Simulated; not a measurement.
The numbers below are computed, except where a source is named.
Task: Valence configurations of neutral radium (all share [Rn]). Level of theory: scalar-relativistic Kohn-Sham, r2SCAN, spin-unpolarised, spherical densities, finite nucleus; meta-GGA in the generalised Kohn-Sham scheme; Fermi nuclear charge, rms radius 5.7211 fm (a radial shooting solver on a logarithmic mesh with Libxc functionals). Order these by energy: 6d1 7s1; 5f1 7s1; 6d0.5 7s1.5; 7s1 7p1; 6d1.5 7s0.5; 7s2; 6d2; 7p2; 7s1.5 7p0.5; 5f1 6d0.5 7s0.5.

Result: From the lowest, in eV above it: 7s2 0.000; 6d0.5 7s1.5 1.097; 7s1.5 7p0.5 1.208; 6d1 7s1 2.159; 7s1 7p1 2.379; 6d1.5 7s0.5 3.153; 6d2 4.115; 5f1 7s1 4.524; 7p2 4.694; 5f1 6d0.5 7s0.5 5.334. NIST lists [Rn] 7s2 as the ground configuration; this level of theory agrees among the configurations tried. The energies are those of spherical spin-averaged densities, not of single terms.

Run times: 10 timed runs behind this needed 0.13 to 0.25 s of wall time each (median 0.14 s), on one thread (processor not recorded).
